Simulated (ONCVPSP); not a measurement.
# Building the ONCV potential for Bk (PBE, non-relativistic).

| Property | Result |
| --- | --- |
| Element | Bk |
| Generator | ONCVPSP 4.0.1 |
| Type | optimised norm-conserving Vanderbilt (ONCV) |
| Functional | PBE |
| Relativity | non-relativistic |
| Frozen core | [Rn] 5f8 |
| Valence charge | 3 |
| Reference configuration | 6d1 7s1.75 (charge +0.25) |
| Partial waves | 7s: rc 3.05 bohr, ncon 5, nbas 9, qcut 2.6 1/bohr, 2 projectors, debl 3.7 Ha; p scattering state at 0.13 Ha: rc 3.30 bohr, ncon 4, nbas 8, qcut 2.7 1/bohr, 3 projectors, debl 0.5 Ha; 6d: rc 3.05 bohr, ncon 4, nbas 9, qcut 6.2 1/bohr, local |
| Local potential | the d channel |
| Core correction | polynomial model core, fcfact 0.55 |

All-electron outer shells of the reference configuration (PBE, non-relativistic, ld1.x):

```json
{"shell": "5f", "level (eV)": "-17.38", "outermost node (bohr)": "0.38", "outermost maximum (bohr)": "0.85"}
{"shell": "6d", "level (eV)": "-4.90", "outermost node (bohr)": "0.96", "outermost maximum (bohr)": "2.09"}
{"shell": "7s", "level (eV)": "-4.70", "outermost node (bohr)": "1.86", "outermost maximum (bohr)": "3.81"}
```

(1) Does this generation succeed?

Answers

(1) No. ONCVPSP 4.0.1 stopped with "optimize: ERROR ps0norm > uunorm, code will stop": the continuity conditions at rc already need more norm inside rc than the all-electron wave has, so norm conservation cannot be met. It happened in the s channel.

Timing: the ONCVPSP run behind this lasted 0.82 s of wall time on one thread (processor not recorded).
